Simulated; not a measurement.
Results of a calculation; reference values are marked as such.
Problem. Level of theory: scalar-relativistic Kohn-Sham, LDA (Slater exchange, Perdew-Wang correlation), spin-polarised, spherical densities, finite nucleus; open shells are filled with parallel spins first (spin-orbit coupling, left out, can overturn this in heavy ions); Fermi nuclear charge, rms radius of each element as measured or else 0.836 A^(1/3) + 0.57 fm (a radial shooting solver on a logarithmic mesh with Libxc functionals). Response by self-consistent Sternheimer equations with the Hartree and adiabatic LDA kernel, the relativistic mass of each level held fixed and spin-orbit coupling left out. For heavy and open-shell atoms this level of theory can miss by tens of per cent. Estimate the static dipole polarisabilities of Sc ([Ar] 3d1 4s2) and No3+ ([Rn] 5f13) and the C6 coefficients of the three pairs.

Solution. alpha = 114.7 and 6.244 bohr^3; C6 = 1398 (Sc-Sc), 149.6 (Sc-No3+), 43.21 (No3+-No3+) hartree bohr^6.

Cost: of two timed runs behind this, the shorter needed 0.55 s of wall time and the longer 1.7 s, on one thread (processor not recorded).
